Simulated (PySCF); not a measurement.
**Simulated characterisation data**

- σ from GIAO-PBE0/pcSseg-1
- geometry from GFN2-xTB
- code: PySCF 2.14
- no relativistic terms, averaged over atoms made equivalent by symmetry, fast rotation or ring inversion, no solvent model, one conformer

Scale: $^{1}$H (σ = 31.72 ppm), $^{13}$C (σ = 186.93 ppm) against TMS (reference shieldings calculated alike). Splittings of carbon signals by F and P are missing where no couplings were computed. Where no couplings were computed, multiplicities follow the n + 1 count of equivalent neighbours, and m marks all less simple cases (inequivalent or close neighbours, rings, F or P nearby). Shifts are as computed. Against solution values, carbons near 30 ppm lie about +3 ppm off and those near 130 ppm about +5 ppm; carbons on Cl a further +6 ppm. Of 1211 compounds with measured shifts, 218 miss one by over three times the rms of a fit or turn the order of signals round; such compounds aren't used in these exercises. Carbons bonded to Cl come out too deshielded. OH and NH positions are gas-phase values without hydrogen bonding to other molecules.

Compound 1 (C₈H₇O₂P). $^{1}$H NMR (600 MHz, computed): δ 8.15 (m, 2H), 7.84 (m, 1H), 7.78 (m, 2H), 2.99 (br s, 1H), 2.32 (m, 1H). $^{13}$C{$^{1}$H} NMR (computed): δ 139.3 (C), 138.3 (CH), 136.2 (CH), 133.5 (CH), 94.8 (CH), 85.4 (C). Structure: SMILES C#C[P@](=O)(O)c1ccccc1.

Compound 2 (C₆H₇ClN₂). $^{1}$H NMR (600 MHz, computed): δ 7.51 (m, 1H), 6.23 (m, 1H), 3.77 (m, 1H), 1.44 (m, 2H), 0.91 (m, 2H). $^{13}$C{$^{1}$H} NMR (computed): δ 141.4, 136.2, 110.1, 30.5, 10.3. Structure: `Clc1ccnn1C1CC1`.

Compound 3 (C₅H₅F₃). $^{1}$H NMR (600 MHz, computed): δ 7.30 (m, 2H), 1.46 (s, 3H). $^{13}$C{$^{1}$H} NMR (computed): δ 136.2, 123.2, 25.3, 21.1. Structure: SMILES FC(C1(C)C=C1)(F)F.

Compound 4 (C₆H₇O₂P₃). $^{1}$H NMR (600 MHz, computed): δ 11.08 (m, 1H), 4.31 (s, 3H), 3.60 (m, 3H). $^{13}$C{$^{1}$H} NMR (computed): δ 216.6 (C), 192.9 (C), 192.3 (CH), 176.2 (C), 52.6 (CH3), 32.7 (CH3). Structure: `COC(=O)c1pcpc(C)p1`.

Time and hardware: 4 timed runs behind this (PBE0/pcSseg-1 NMR shielding; inputs of 13 to 18 atoms) needed 18 to 55 s of wall time each, on one thread of various Arm Neoverse and Intel Xeon processors. The hosts were shared with other jobs.
